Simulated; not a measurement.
Total energies of Al(SMe2)Me3 (C₅H₁₅AlS) from the program at PBE0-D4/def2-TZVP, gas phase (1 Eh = 27.2114 eV = 2625.5 kJ/mol). The reference geometry is relaxed at PBE-D4/def2-SVP.

Cartesian coordinates in Å:
```
Al -0.057 -1.046 0.276
S -0.372 1.439 0.613
C -1.266 1.926 -0.895
C 1.290 2.086 0.251
H -0.769 1.511 -1.793
H -1.335 3.029 -0.956
H -2.283 1.497 -0.810
H 1.685 1.645 -0.686
H 1.260 3.190 0.183
H 1.935 1.784 1.097
C 0.552 -1.104 -1.624
H 0.859 -2.145 -1.876
H 1.441 -0.471 -1.843
H -0.239 -0.836 -2.358
C -1.925 -1.621 0.648
H -2.012 -2.727 0.555
H -2.670 -1.196 -0.060
H -2.260 -1.366 1.677
C 1.325 -1.335 1.680
H 1.541 -2.422 1.780
H 1.004 -0.990 2.687
H 2.299 -0.850 1.452
```

| state | geometry | energy (Eh) |
| --- | --- | --- |
| charge 0 singlet | reference | -839.81719 |
| charge 1 doublet | reference | -839.49610 |
| charge 1 doublet | relaxed at PBE-D4/def2-SVP | -839.52581 |
| free Al atom (doublet) | – | -242.24894 |
| free S atom (triplet) | – | -397.97371 |
| free C atom (triplet) | – | -37.80537 |
| free H atom (doublet) | – | -0.50104 |

(1) Work out the vertical ionisation energy to the doublet.

(2) How much does the charge 1 doublet relax, and what is the adiabatic ionisation energy?

(3) What is the binding energy per atom against free atoms?

(1) E(charge 1 doublet) − E(charge 0 singlet) = -839.49610 − (-839.81719) = 0.32109 Eh = 8.74 eV. For comparison, −ε of the highest occupied level is 6.92 eV at this level, 1.82 eV less.

(2) Relaxation: -839.49610 − (-839.52581) = 0.02971 Eh = 0.81 eV. Adiabatic ionisation energy: 0.29138 Eh = 7.93 eV, without zero-point energy. 

(3) Atoms: 1 × (-242.24894) + 1 × (-397.97371) + 5 × (-37.80537) + 15 × (-0.50104) = -836.76510 Eh. Binding: -836.76510 − (-839.81719) = 3.05209 Eh = 83.05 eV, or 3.78 eV for each of 22 atoms (no zero-point energy, no counterpoise term).

Cost: 3 timed runs behind this (PBE0-D4/def2-TZVP single point; inputs of 22 atoms) took 2 to 8.1 s of wall time each, on one NVIDIA H100 GPU, with 2 threads of AMD EPYC 7R13. Launch command: `dft run in.yaml --threads 2 --pin off --events-out ev --progress --plain --max-ram 22528MiB --backend cuda --devices 0, --max-vram 18GiB`. The hosts and some GPUs were shared, and the program was a development build.
